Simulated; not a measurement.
Species: the rhodium ion Rh3+. Configuration: [Kr] 4d6. Calculated with a radial shooting solver on a logarithmic mesh with Libxc functionals: scalar-relativistic Kohn-Sham, HCTH/407, spin-polarised, spherical densities, finite nucleus; open shells are filled with parallel spins first (spin-orbit coupling, left out, can overturn this in heavy ions); Fermi nuclear charge, rms radius 4.4945 fm.

Normalised radial functions P(r) = r R(r), r in bohr:

```
   r/bohr * 3d down, o 4s down, + 4d down (the largest magnitude, 1.67, reaches the edge; | marks zero, & curves that meet)
 0.002481                             &o
  0.00323                             & o
 0.004207                             & o
 0.005477                             &  o
  0.00719                             &  o
 0.009362                             &   o
  0.01219                             &   o
  0.01587                             &   o
  0.02083                             &   o
  0.02713                             +* o
  0.03533                             +&
    0.046                            o|+*
  0.06038                         o   |+  *
  0.07862                       o     | +   *
   0.1024                      o      |  +      *
   0.1333                         o   |    +         *
    0.175                             |o     +             *
   0.2278                             |      +o                *
   0.2967                             |      +   o               *
   0.3863                             |  +   o                 *
    0.503                          o+ |                 *
   0.6603               o     +       |          *
   0.8597          o     +            |    *
    1.119             o+              | *
    1.458                +   o        *
    1.913                    +    o   *
    2.491                       +    o*
    3.244                          +  &
    4.224                            +&
```

3d down: eigenvalue -339.79 eV, 0 radial nodes, <r> = 0.369 bohr, 90 % of the charge inside 0.586 bohr. 4s down: eigenvalue -117.11 eV, 3 radial nodes at r = 0.0411, 0.165, 0.465 bohr, <r> = 0.969 bohr, 90 % of the charge inside 1.40 bohr. 4d down: eigenvalue -37.955 eV, 1 radial node at r = 0.461 bohr, <r> = 1.39 bohr, 90 % of the charge inside 2.20 bohr.

Run time: the calculation behind this took 0.25 s (wall time) on one thread (processor not recorded).
